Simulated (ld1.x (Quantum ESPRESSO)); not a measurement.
**Pseudopotential generation for nobelium: ultrasoft, PBE, fully relativistic.**

- Element: No
- Generator: ld1.x (Quantum ESPRESSO) 7.5
- Type: ultrasoft
- Functional: PBE
- Relativity: fully relativistic
- Frozen core: [Xe] 4f14 5d10 5f13
- Valence charge: 11
- Reference configuration: 6s2 6p6 6d1 7s2 7p0
- Partial waves: 6s (bound): rcut 1.95, rcutus 2.35 bohr; 7s (bound): rcut 1.95, rcutus 2.35 bohr; 6p (bound): rcut 2.80, rcutus 3.25 bohr; 7p (bound, empty): rcut 2.80, rcutus 3.25 bohr; 6d (bound): rcut 2.45, rcutus 2.65 bohr; 6d channel at 0.25 Ry: rcut 2.45, rcutus 2.65 bohr; 6f channel at 0.5 Ry: rc 3.55 bohr
- Local potential: the f channel
- Core correction: a·sin(br)/r model core, default radius (core density twice the valence density)
- Augmentation charge: PSQ, radius 1.95 bohr

Open shells are filled in proportion to 2j + 1 (rel_dist='average').

All-electron outer shells of the reference configuration (PBE, scalar-relativistic, ld1.x):

```
shell  level (eV)  outermost node (bohr)  outermost maximum (bohr)
   5d     -152.72                   0.36                      0.65
   6s      -68.71                   0.64                      1.09
   6p      -29.25                   0.73                      1.33
   5f      -11.06                   0.36                      0.78
   7s       -5.08                   1.43                      2.97
   6d       -1.40                   0.87                      2.14
   7p       -1.11                   1.89                      4.60
```

Q: Does the generator finish with these settings?

A: Yes, a potential is produced.

Q: Estimate the cutoffs (Ry, on a coarse ladder) from which the occupation-weighted sum of valence levels, in a spherical-Bessel basis at the reference potential, stays within 10 and 1 mRy of its value at 400 Ry.

A: 18 Ry and 25 Ry.

Q: Does the potential have ghost states?

A: No extra level below or beside the all-electron valence levels (s, p1/2, p3/2, d3/2, d5/2, f5/2, f7/2 tested).

Q: Is the overlap operator S = 1 + Σ q|β⟩⟨β| positive definite (Bessel basis up to 400 Ry)?

A: Yes: its lowest eigenvalue is 0.07 (p3/2 channel).

Test run stopped at test 1 of 7 (negative rho).

Timing: the calculation behind this took 2.8 s of wall time on one thread (processor not recorded).
